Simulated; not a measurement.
Exchange energies: the exact (Fock) value of the Kohn-Sham orbitals and density-functional approximations, in hartree. Species: Rh4+ [Kr] 4d5; Rg [Rn] 5f14 6d10 7s1; He+ 1s1; Tb4+ [Xe] 4f7. Calculated with a radial shooting solver on a logarithmic mesh with Libxc functionals: non-relativistic Kohn-Sham, r2SCAN, spin-polarised, spherical densities, point nucleus; meta-GGA in the generalised Kohn-Sham scheme. Every spin shell is full or empty, so the densities are truly spherical. Functionals are evaluated on that one density, not self-consistently.

functional,Rh4+,Rg,He+,Tb4+
exact,-132.667,-586.990,-0.622956,-241.446
LDA,-125.81,-567.59,-0.53462,-231.25
PBE,-132.01,-584.87,-0.61057,-240.68
revPBE,-132.22,-585.25,-0.61970,-240.95
RPBE,-132.30,-585.39,-0.62107,-241.05
PW91,-132.57,-586.98,-0.61244,-241.66
PW86,-132.41,-583.91,-0.62147,-240.89
APBE,-133.03,-587.84,-0.62018,-242.27
TPSS,-132.29,-583.89,-0.62329,-240.72
revTPSS,-131.42,-581.68,-0.62323,-239.38
MS2,-131.90,-582.81,-0.62341,-240.06

Timing: 4 timed runs behind this took 0.06 to 0.42 s of wall time each, on one thread (processor not recorded).
